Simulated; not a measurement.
Reactions of C2H7B2F, SMILES `BC(F)BC`.

Calculated with an electronic-structure code (gas phase, PBE0-D4/def2-TZVP geometries, no zero-point term in ΔE). CBS: MP2 limit from def2 TZ/QZ plus the TZ coupled-cluster correction, frozen cores. This one scheme is used for every species. Double bonds are as drawn, so ΔE can hold a change between cis and trans. Functionals use def2-TZVPP. For As, Ge outer-core shells are correlated without core-valence functions, which leaves a few kJ/mol of doubt a bond. Scalar relativity is left out up to krypton. One conformer a species, not always the lowest. Close contacts that the SMILES don't draw, and that count in the energies: S···B 2.17 Å in `CBC(F)S`; Cl···B 2.39 Å in `CBC(F)Cl`.

| reaction | HF/CBS(def2) (eV) | ωB97M-V (eV) | B2PLYP (eV) | CCSD(T)/CBS(def2) (eV) |
| --- | --- | --- | --- | --- |
| `BC(F)BC` + `F[SiH3]` → `BC(F)[SiH2]F` + `BC` | 0.26 | 0.25 | 0.26 | 0.26 |
| `BC(F)BC` + `O/C([SiH3])=C(\O)S` → `B/C(O)=C(/O)[SiH3]` + `CBC(F)S` | -0.05 | -0.32 | -0.35 | -0.35 |
| `BC(F)BC` + `C[NH][ZnH]` → `B[N](C)[ZnH]` + `CBCF` | -1.52 | -1.48 | -1.53 | -1.52 |
| `BC(F)BC` + `COBCCl` → `CBBOC` + `BC(F)CCl` | 0.91 | 0.99 | 0.97 | 0.94 |
| `BC(F)BC` + `OC[AsH2]` → `B[AsH]CO` + `CBCF` | -0.11 | -0.02 | -0.07 | -0.11 |
| `BC(F)BC` + `F[SiH2]O[SiH2][SiH3]` → `CBO[SiH2][SiH3]` + `BC(F)[SiH2]F` | 0.28 | 0.11 | 0.13 | 0.14 |
| `BC(F)BC` + `CC(N)=O` → `BNC(C)=O` + `CBCF` | -1.13 | -1.00 | -1.05 | -1.05 |
| `BC(F)BC` + HCl → `CBC(F)Cl` + BH₃ | 0.71 | 0.75 | 0.71 | 0.73 |
| `BC(F)BC` + `C[CH2][GeH2][Cl]` → `C[BH][GeH2][Cl]` + `BC(F)CC` | 0.43 | 0.52 | 0.51 | 0.48 |
| `BC(F)BC` + `O[SiH2]CCl` → `CB[SiH2]O` + `BC(F)CCl` | 0.79 | 0.92 | 0.87 | 0.85 |

Largest T1 diagnostic: 0.016, for `B[N](C)[ZnH]`.

Wall times of runs on species here (2 to 14 atoms): PBE0-D4/def2-TZVPP single point (27 runs), 0.2 to 5.5 s each on 2 to 4 threads, plus one NVIDIA H100 GPU for one of the runs; CCSD(T)/def2-TZVPP single point (25 runs), 0.25 s to 18 min each on 2 to 4 threads, plus one NVIDIA H100 GPU for one of the runs. They ran on various AMD EPYC, Arm Neoverse and Intel Xeon processors (where recorded). Some hosts and some GPUs were shared, and the program was a development build.
